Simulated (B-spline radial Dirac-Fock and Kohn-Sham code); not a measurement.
**Core and valence levels of Fm⁴⁶⁺**

System: fermium as Fm⁴⁶⁺, configuration [Kr] 4d10 4f8; nuclear rms radius 5.8852 fm (A = 257).

Level of theory: relaxed Dirac-Fock hole states (ΔSCF) with Breit and QED corrections and a finite nucleus; a B-spline atomic structure program. Correlation energy is missing from these numbers. Energies are counted from the vacuum level.

All terms are in eV, carry their sign (relaxation lowers the binding energy) and add up to the binding energy; ⟨r⟩ is the mean radius of the orbital in the initial state.

| subshell | −ε (Koopmans) | relaxation | Breit | QED | binding energy | ⟨r⟩ (bohr) |
| --- | --- | --- | --- | --- | --- | --- |
| K (1s) | 145011.8 | -86.44 | -644.99 | -346.32 | 143934.1 | 0.012 |
| L1 (2s) | 29767.2 | -41.92 | -84.89 | -60.75 | 29579.7 | 0.049 |
| L2 (2p1/2) | 28836.0 | -48.25 | -140.26 | -7.57 | 28639.9 | 0.040 |
| L3 (2p3/2) | 22980.2 | -40.50 | -69.98 | -8.61 | 22861.1 | 0.051 |
| M1 (3s) | 9215.3 | -16.19 | -18.38 | -14.39 | 9166.3 | 0.129 |
| M2 (3p1/2) | 8791.5 | -17.76 | -30.13 | -2.29 | 8741.3 | 0.120 |
| M3 (3p3/2) | 7387.9 | -14.37 | -14.48 | -2.49 | 7356.5 | 0.140 |
| M4 (3d3/2) | 6739.1 | -17.61 | -13.34 | 0.83 | 6709.0 | 0.120 |
| M5 (3d5/2) | 6470.7 | -16.49 | -9.16 | 0.20 | 6445.2 | 0.126 |
| N1 (4s) | 3776.3 | -3.25 | -5.43 | -4.27 | 3763.4 | 0.271 |
| N2 (4p1/2) | 3579.0 | -3.49 | -8.63 | -0.65 | 3566.2 | 0.267 |
| N3 (4p3/2) | 3161.8 | -2.55 | -3.96 | -0.74 | 3154.5 | 0.300 |
| N4 (4d3/2) | 2853.3 | -2.92 | -3.41 | 0.21 | 2847.2 | 0.290 |
| N5 (4d5/2) | 2775.8 | -2.62 | -2.24 | 0.04 | 2771.0 | 0.299 |
| N6,7 (4f) | 2387.2 | -3.30 | -0.80 | 0.18 | 2383.3 | 0.278 |

For the deepest level, K (1s), the Breit terms make up -0.448 % of the binding energy, QED -0.241 % and orbital relaxation -0.060 %.

Spin-orbit splittings: 2p 5778.8 eV, 3p 1384.7 eV, 3d 263.7 eV, 4p 411.7 eV, 4d 76.23 eV.

Going to the tabulated ground configuration of the next ion removes an electron from N6,7 (4f), computed at 2383.3 eV. NIST lists 2300 ± 120 eV as the ionisation energy of this species (theoretical), -83.31 eV from the computed value, within the stated uncertainty.
